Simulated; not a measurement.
**Strength of the C–H bond: C2H6O2Si → C2H5O2Si + H**

Species: C2H6O2Si `C=C[SiH](O)O`, singlet; C2H5O2Si `[H]/[C]=C\[SiH](O)O`, doublet; H atom, doublet. 

Shapes, held fixed at every level: PBE0-D4/def2-TZVP. Flexible molecules stand in one conformer, not always the lowest. Programs: an electronic-structure code. Electronic energies: no zero-point or thermal term.

```
               level                    kind  ΔE (kJ/mol) core time (sum over the molecules)
       HF/def2-TZVPP            Hartree–Fock       +370.2                                  –
   PBE-D4/def2-TZVPP                     GGA       +462.1                               24 s
r2SCAN-D4/def2-TZVPP                meta-GGA       +457.3                               42 s
  PBE0-D4/def2-TZVPP           global hybrid       +465.1                               30 s
  wB97M-V/def2-TZVPP  range-separated hybrid       +480.6                               91 s
  wB97X-V/def2-TZVPP  range-separated hybrid       +478.4                               74 s
   B2PLYP/def2-TZVPP           double hybrid       +473.5                               47 s
```

B2PLYP/def2-TZVPP gives ΔE = +473.5 kJ/mol; the levels span +370.2 to +480.6. The median of the levels is +465.1. Hartree–Fock misses the correlation of the pair that is broken and comes out low. No measured value is set beside it here. Spin contamination: C2H5O2Si (⟨S²⟩ up to 0.92). Open shells run unrestricted unless RO is named. Core time is wall time times threads, on shared x86 and Arm servers, and rough.

Time and hardware: 22 timed runs behind this (inputs of 10 to 11 atoms) took 1.9 s to 7 min of wall time each (median 7.5 s), on 2 to 4 threads of various AMD EPYC, Arm Neoverse and Intel Xeon processors, plus one NVIDIA H100 GPU for one of the runs. The hosts and some GPUs were shared, so the times are rough. The program was a development build.
